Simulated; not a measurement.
Values are calculated unless marked as measured or tabulated.
Correlation energies from several functionals, in hartree. Species: Te4+ [Kr] 4d10 5s2; B+ [He] 2s2; Ta50+ [Ar] 3d5. Code: a radial shooting solver on a logarithmic mesh with Libxc functionals. Model: non-relativistic Kohn-Sham, exchange-only PBE, spin-polarised, spherical densities, point nucleus. Every spin shell is full or empty, so the densities are truly spherical. Functionals are evaluated on that one density, not self-consistently.

functional     Te4+         B+    Ta50+
PW92        -4.7775   -0.25182  -2.9066
VWN5        -4.7984   -0.25278  -2.9159
PZ          -4.7767   -0.25162  -2.8992
Wigner      -2.5930   -0.19338  -1.1944
Chachiyo    -4.7178   -0.24619  -2.8714
PBE         -2.6440  -0.091258  -1.2229
LYP         -2.5128   -0.10698  -1.2256
P86         -2.9993   -0.10056  -1.7155
PW91        -2.8634   -0.10216  -1.4265
AM05        -4.4548   -0.22066  -2.6877
OP (B88)    -2.4453   -0.11220  -1.2268
revTPSS     -2.6755  -0.098302  -1.2376
SCAN        -2.6389  -0.090948  -1.2252
r2SCAN      -2.6543  -0.091192  -1.2367
B95         -3.2644   -0.10574  -1.8376

Timing: 3 timed runs behind this needed 0.12 to 0.3 s of wall time each, on one thread (processor not recorded).
